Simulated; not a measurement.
Reactions of `CC[O][InH2]`.

Isolated molecules relaxed with PBE0-D4/def2-TZVP; ΔE leaves out vibrations. CBS: MP2 limit from def2 TZ/QZ plus the TZ coupled-cluster correction, frozen cores. Elements past krypton have def2 core potentials. For In outer-core shells are correlated without core-valence functions, which leaves a few kJ/mol of doubt a bond. Each species was taken in one conformer, which may not be the lowest. Close contacts that the SMILES don't draw, and that count in the energies: In···O 2.48 Å in `OC[CH2][InH2]`.

(1) Order these by ΔE at CCSD(T)/CBS, lowest first. (An estimate is asked.)
A. `CC[O][InH2]` + `C[S][AlH][OH]` → `C[S][AlH][O][InH2]` + `CCO`
B. `CC[O][InH2]` → `C[CH2][InH][OH]`
C. `CC[O][InH2]` + `FB[SiH2][SiH3]` → `[SiH3][SiH2][InH2]` + `CCOBF`
D. `CC[O][InH2]` → `OC[CH2][InH2]`

Largest T1 diagnostic: 0.016, for `CC[O][InH2]`.

Answers

(1) C (-1.84 eV), B (-0.68 eV), A (-0.22 eV), D (+0.37 eV).

Wall-clock times of runs on species here: PBE0-D4/def2-TZVP vibrational analysis (9 runs), 63 s to 5.3 min each. They ran on 2 to 4 threads of various Arm Neoverse and Intel Xeon processors (where recorded). Some shared hosts; development build.
